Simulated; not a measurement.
Geometry (Å), basis def2-SVP:
```xyz
5

Si    -1.17134    -0.17343     0.34627
Cl     1.28158     0.16850    -0.30086
H     -1.40915    -1.12243    -0.78895
H     -1.56462     1.18065    -0.16135
H     -2.41431    -0.49463     1.21706
```

Output of a run of the program:

```
WARN dft: RAYON_NUM_THREADS=1 ignored (pool sized by the plan → 1); use --threads N
Functional definition: PBE0
integrals: 0.01 GiB planned
482 factors; integrals over basis functions are off by at most 1.3e-3 eV
mean field: 0.18 GiB planned
mean field evaluation 1: about -20434.8706 eV, gradient 8.4e0 eV
mean field evaluation 2: about -20435.1555 eV, gradient 6.6e0 eV
mean field evaluation 4: about -20435.4080 eV, gradient 7.0e-1 eV
mean field evaluation 8: about -20435.4314 eV, gradient 2.9e-2 eV
mean field evaluation 16: about -20435.4314 eV, gradient 2.8e-5 eV
mean field -20435.43139365 eV, -750.9882520836 hartree, gradient 2.8e-5 eV, S^2 0.753389; 0 other end points of the search recorded, 0 dependent functions left out
reference -20435.43141603 eV, -750.9882529062 hartree; 18, 17 occupied and 33, 34 virtual orbitals, 482 factors
Total energy: -20435.43141603 eV, -750.9882529062 hartree
```

**Question.** Write an input that produces this run.

**Answer.** This is not unique; one that fits is 
Input:
```yaml
crystal:
  periodic: [false, false, false]
  atoms:
    - {symbol: Si, position_ang: [-1.17133653, -0.17343155, 0.34627255]}
    - {symbol: Cl, position_ang: [1.28157539, 0.16849737, -0.30085775]}
    - {symbol: H, position_ang: [-1.40914827, -1.12243005, -0.78894705]}
    - {symbol: H, position_ang: [-1.56461609, 1.18064801, -0.16134527]}
    - {symbol: H, position_ang: [-2.41430589, -0.49463146, 1.21705835]}
basis:
  gaussian:
    orbitals: def2-SVP
hamiltonian:
  xc: {name: PBE0}
total_charge: -1
magnetization: {spin_polarized: true, initial_magnetization: 1}
```
